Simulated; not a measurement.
Reactions of CH5AlO2S (`C[O][Al]([OH])[SH]`).

Computed with an electronic-structure code on PBE0-D4/def2-TZVP structures; ΔE is electronic, products minus reactants. CCSD(T)/CBS is the MP2 limit (def2-TZVPP, def2-QZVPP) plus CCSD(T) − MP2 in def2-TZVPP, frozen cores. This one scheme is used for every species. No spin–orbit coupling; open shells (•) take unrestricted orbitals. Each species was taken in one conformer, which may not be the lowest.

Q: Order these by ΔE at CCSD(T)/CBS, lowest first. (Estimate.)
A. `C[O][Al]([OH])[SH]` + `[F][Al]([SH])[Cl]` → `[OH][Al]([SH])[SH]` + `C[O][Al]([F])[Cl]`
B. `C[O][Al]([OH])[SH]` → `C[O][Al][OH]`• + `[SH]`•
C. `C[O][Al]([OH])[SH]` + `C=COCO` → `C=COCOC` + `[OH][Al]([OH])[SH]`
D. `C[O][Al]([OH])[SH]` → `[CH2]` (triplet) + `[OH][Al]([OH])[SH]`
E. `C[O][Al]([OH])[SH]` + `CCl` → `C[O][Al]([OH])[CH2]Cl` + H₂S
F. `C[O][Al]([OH])[SH]` + `CC` → `C[CH2][Al]([SH])[O]C` + H₂O
G. `C[O][Al]([OH])[SH]` → `C[O][Al][SH]`• + `[OH]`•
H. `C[O][Al]([OH])[SH]` + HCl → `C[O][Al]([OH])[Cl]` + H₂S

A: H (-53.5 kJ/mol), C (-24.8 kJ/mol), A (-2.7 kJ/mol), E (+110.6 kJ/mol), F (+136.4 kJ/mol), D (+371.7 kJ/mol), B (+411.2 kJ/mol), G (+549.5 kJ/mol).

Largest T1 diagnostic: 0.016, for `C[O][Al][OH]`•.

Wall-clock times of runs on species here: PBE0-D4/def2-TZVP vibrational analysis (15 runs), 0.8 s to 2.8 min each. They ran on 2 to 4 threads of various AMD EPYC, Arm Neoverse and Intel Xeon processors (where recorded). Some shared hosts; development build.
